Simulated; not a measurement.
Question: Coulomb parameter of the 5f shell of the plutonium ion Pu+ in the model configuration [Rn] 5f5.5 7s1.5, as a second difference U = [E(n + 0.25) + E(n - 0.25) - 2 E(n)] / (0.25)^2 with all orbitals relaxed. "Bare": the charge of the atom changes with n. "Screened": the 7s shell takes up the change at fixed total charge, which measures U(5f,5f) + U(7s,7s) - 2 U(5f,7s). Calculated with a radial shooting solver on a logarithmic mesh with Libxc functionals: scalar-relativistic Kohn-Sham, BLYP, spin-unpolarised, spherical densities, finite nucleus; Fermi nuclear charge, rms radius 5.8948 fm. Estimate both.

Answer: U(bare) = 11.488 eV, U(screened by 7s) = 3.403 eV, against the Slater integral F0(5f,5f) = 18.348 eV with frozen orbitals.

Time and hardware: 5 timed runs behind this took 0.19 to 0.2 s of wall time each (median 0.2 s), on one thread (processor not recorded).
